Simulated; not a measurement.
The numbers below are computed, except where a source is named.
Question: These are the eigenvalues of the occupied orbitals of an atom or ion with whole-number occupations (eV). Level of theory: scalar-relativistic Kohn-Sham, r2SCAN, spin-polarised, spherical densities, finite nucleus; meta-GGA in the generalised Kohn-Sham scheme; Fermi nuclear charge, rms radius of each element as measured or else 0.836 A^(1/3) + 0.57 fm (a radial shooting solver on a logarithmic mesh with Libxc functionals).

| orbital | eigenvalue |
|---|---|
| 1s down | -174324.9 |
| 1s up | -174324.9 |
| 2s up | -34919.44 |
| 2s down | -34919.21 |
| 2p up | -26906.87 |
| 2p down | -26906.67 |
| 3s up | -9293.340 |
| 3s down | -9293.317 |
| 3p up | -7138.096 |
| 3p down | -7138.066 |
| 3d up | -5721.558 |
| 3d down | -5721.432 |
| 4s up | -2620.011 |
| 4s down | -2619.874 |
| 4p up | -1920.017 |
| 4p down | -1919.929 |
| 4d up | -1377.947 |
| 4d down | -1377.816 |
| 4f up | -860.0014 |
| 4f down | -859.8596 |
| 5s up | -668.1894 |
| 5s down | -667.7321 |
| 5p up | -439.7714 |
| 5p down | -439.4123 |
| 5d up | -245.8816 |
| 5d down | -245.5997 |
| 6s up | -130.4458 |
| 6s down | -129.0547 |
| 6p up | -73.0413 |
| 6p down | -69.7546 |
| 5f up | -67.5091 |
| 5f down | -66.8138 |
| 6d up | -28.4643 |
| 6f up | -6.4693 |

Which element is it, and in what charge state? The configuration may be excited. Open shells, if any, are filled with parallel spins first.

Answer: Z = 108, hassium, charge +2: Hs2+ in [Rn] 5f14 6d5 6f1. The list shows which subshells hold electrons but not how many an open one holds; the 1s level, -6406.3 hartree, gives Z - s = 113.2 by -(Z - s)^2/2, which with screening and relativity narrows Z to a few neighbours, and the depths of the outer levels then fix element, charge and occupations together.

The calculation behind this took 0.34 s on one thread (processor not recorded).
